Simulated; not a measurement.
The gradient vanishes at this geometry of C2H9FSi2, reached from a start meant as C2H9FSi2 (point group Cs).

```xyz
14

C     -0.6345    -1.5649     0.8208
C      1.8208    -0.1461    -0.4318
F     -0.5090    -0.8028    -1.9056
Si    -1.0803     1.8079    -0.0713
Si    -0.0493    -0.2885    -0.4226
H     -0.1712    -2.5424     0.6169
H     -0.3612    -1.2652     1.8439
H     -1.7261    -1.6881     0.7833
H     -0.6520     2.8056    -1.1034
H     -0.6975     2.3461     1.2756
H     -2.5735     1.6954    -0.1136
H      2.1640     0.5602    -1.2010
H      2.2811    -1.1252    -0.6346
H      2.1886     0.2080     0.5431
```
Charge 0, spin multiplicity 1.

Problem. Is this stationary point a minimum or a saddle point for PBE/def2-TZVP, restricted? Give the evidence from the Hessian.

Solution. Minimum. Modes (cm⁻¹): 85, 125, 127, 137, 157, 198, 228, 244, 400, 472, 476, 637 (the lowest ones). The intended structure (SMILES CC(F)([SiH3])[SiH3]) lies 294.6 kJ/mol higher at this level.
